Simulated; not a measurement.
A set of 12 reactions (ligand exchange), with CCSD(T)/CBS values in kJ/mol:

```
                                                               reaction      ΔE
                              `OCO[SiH2]O` + `SS` → `O[SiH2]SS` + `OCO`    40.2
     `C[SiH2][CH2][AlH2]` + `N=C(N)O` → `N=C(O)[NH][AlH2]` + `C[SiH2]C`  -100.4
                       `C[CH](C)[InH2]` + `OBF` → `FB[O][InH2]` + `CCC`  -104.4
                                           `NBBF` + HCl → `NBCl` + `BF`  -118.4
              `N[SiH](F)BCl` + `N[SiH2]N` → `N[SiH2]N[SiH](N)F` + `BCl`  -109.2
`[CH3][Zn][N](C)C` + `F[Si](F)(F)S` → `[CH3][Zn][S][Si](F)(F)F` + `CNC`  -119.2
                     `CO[SiH](Cl)C#N` + CH₃OH → `CO[SiH](Cl)OC` + `C#N`   -73.2
        `C[SiH2][SiH2]C=N` + `C=C(O)F` → `C=C(F)O[SiH2]C` + `N=C[SiH3]`   -88.2
         `O[SiH](O)[NH][GeH3]` + `BNC` → `B[N](C)[GeH3]` + `N[SiH](O)O`    10.9
                 `CBNC=[Se]` + `[SH][GeH3]` → `CB[S][GeH3]` + `NC=[Se]`    24.6
              `CN([SiH2]O)[SiH2]O` + `OCS` → `O[SiH2]OCS` + `CN[SiH2]O`   -53.5
                         `C#C[Se]BF` + `N=C=O` → `O=C=NBF` + `C#C[SeH]`   -42.2
```

Isolated molecules relaxed with PBE0-D4/def2-TZVP; ΔE leaves out vibrations. CCSD(T)/CBS adds triple-zeta CCSD(T) − MP2 to the extrapolated MP2 energy (def2 sets, frozen cores). This one scheme is used for every species. Functionals use def2-TZVPP. B3LYP here is the variant with VWN-RPA as its local correlation; programs differ in this. Elements past krypton have def2 core potentials. For Ge, In, Se outer-core shells are correlated without core-valence functions, which leaves a few kJ/mol of doubt a bond. Scalar relativity is left out up to krypton. Each species was taken in one conformer, which may not be the lowest.

(1) Give the mean, mean absolute and largest difference (level minus CCSD(T)/CBS, kJ/mol) for: r2SCAN-D4, PBE0-D4, B3LYP-D4, ωB97X-V, B2PLYP, r2SCAN, PBE0, HF/def2-TZVPP, MP2/def2-TZVPP, SCS-MP2/def2-TZVPP, CCSD(T)/def2-TZVPP, MP2/def2-QZVPP, SCS-MP2/def2-QZVPP, CCSD/CBS(def2). (Estimate.)

The largest T1 diagnostic in the set is 0.018, for `N=C=O` (customary mark 0.02).

CCSD(T)/CBS is a level of theory with its own doubt, and the functionals carry their triple-zeta basis error, so these figures describe this set and don't rank the functionals.

Answers

(1) The calculation gave: 
| level | mean | mean absolute | largest |
| --- | --- | --- | --- |
| r2SCAN-D4 | -0.9 | 3.2 | -8.6 |
| PBE0-D4 | 2.5 | 6.2 | 18.1 |
| B3LYP-D4 | -0.4 | 2.1 | -7.0 |
| ωB97X-V | -0.2 | 2.5 | -4.9 |
| B2PLYP | -1.5 | 3.9 | -7.0 |
| r2SCAN | -1.0 | 3.5 | -8.7 |
| PBE0 | 2.3 | 6.3 | 15.8 |
| HF/def2-TZVPP | -7.9 | 13.4 | -24.7 |
| MP2/def2-TZVPP | -1.4 | 4.0 | -10.3 |
| SCS-MP2/def2-TZVPP | -1.8 | 4.3 | -11.0 |
| CCSD(T)/def2-TZVPP | 0.7 | 1.9 | 6.6 |
| MP2/def2-QZVPP | -1.9 | 3.5 | -10.4 |
| SCS-MP2/def2-QZVPP | -2.2 | 3.7 | -11.3 |
| CCSD/CBS(def2) | -0.6 | 1.7 | -3.5 |

Wall times of runs on species here (2 to 15 atoms): PBE0-D4/def2-TZVPP single point (48 runs), 0.2 to 14 s each on 2 to 4 threads, plus one NVIDIA H100 GPU for 6 of the runs; r2SCAN-D4/def2-TZVPP single point (48 runs), 0.6 to 20 s each on 2 to 4 threads, plus one NVIDIA H100 GPU for 6 of the runs; wB97X-V/def2-TZVPP single point (48 runs), 0.6 to 24 s each on 2 to 4 threads, plus one NVIDIA H100 GPU for 6 of the runs; MP2/def2-QZVPP single point (34 runs), 3.5 to 53 s each on 2 to 4 threads, plus one NVIDIA H100 GPU for 7 of the runs; PBE0-D4/def2-TZVP relaxation (48 runs), 0.65 to 87 s each on 2 to 4 threads, plus one NVIDIA H100 GPU for 8 of the runs; PBE0-D4/def2-TZVP vibrational analysis (35 runs), 1.5 s to 10 min each on 2 to 4 threads, plus one NVIDIA H100 GPU for 3 of the runs. They ran on various AMD EPYC, Arm Neoverse and Intel Xeon processors (where recorded). Some hosts and some GPUs were shared, and the program was a development build.
